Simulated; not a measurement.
The first iterations of a band of BClH2 + BrH (6 atoms, charge 0, multiplicity 1).

The calculation used an electronic-structure code, RKS PBE0-D4/def2-TZVP.

```yaml
movable_images: 5
climbing_image: yes
spring: 5.0 eV/Å²
optimiser: quadratic models (default)
start_path: through a guess of the saddle point
force_threshold: 0.05 eV/Å
iteration_limit: 60
end_points: relaxed
```

Initial state:

```xyz
6
Properties=species:S:1:pos:R:3
B 0.008 0.317 -0.124
H 0.108 0.712 0.994
H 0.941 0.004 -0.794
Cl -1.565 0.372 -0.875
Br 0.112 -2.448 1.051
H -0.602 -2.017 2.202
```

Final state:

```xyz
6
Properties=species:S:1:pos:R:3
B -0.031 -0.658 -0.631
H -0.302 0.367 2.461
H 0.990 -0.067 -0.507
Cl -1.476 0.188 -1.062
Br -0.043 -2.535 -0.359
H -0.134 -0.356 2.552
```

| iteration | highest image above the first end (eV) | largest band force component (eV/Å) |
| --- | --- | --- |
| 1 | 2.098 | 3.790 |
| 2 | 0.835 | 1.939 |
| 3 | 0.433 | 1.597 |
| 4 | 0.350 | 1.540 |

Question: Does the band converge within its limit, and where does its top end?

Answer: The forces met the threshold. It ended after 13 iterations with the highest image 0.461 eV above the first end. A vibrational analysis at the climbing image gives one clearly imaginary mode, 663i cm⁻¹: a first-order saddle point. The orbitals stay closed-shell, which can raise the energy where a bond breaks towards radicals; this wasn't checked here.

Time of the run: 100 s on 4 threads of Arm Neoverse V2, on a shared host, peak memory 0.31 GiB.
